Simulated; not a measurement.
The numbers below are computed, except where a source is named.
Species: the manganese ion Mn+. Configuration: [Ar] 3d5 4d1 (not the ground configuration). Code: a radial shooting solver on a logarithmic mesh with Libxc functionals. Model: Dirac Kohn-Sham, SOGGA, spin-unpolarised, spherical densities, finite nucleus; open shells fill j = l - 1/2 first; Fermi nuclear charge, rms radius 3.7057 fm.

Spin-orbit splittings of the eigenvalues, e(l+1/2) - e(l-1/2), with zeta = 2 splitting/(2l+1) and mean radii in bohr:

shell,occ.,splitting (eV),zeta (eV),<r> j=l-1/2,<r> j=l+1/2
2p,6,10.42,6.944,0.2452,0.2482
3p,6,1.266,0.8441,0.8992,0.9082
3d,5,0.1228,0.04912,1.152,1.157
4d,1,0.004850,0.001940,5.769,5.775

Time and hardware: the calculation behind this took 0.11 s of wall time on one thread (processor not recorded).
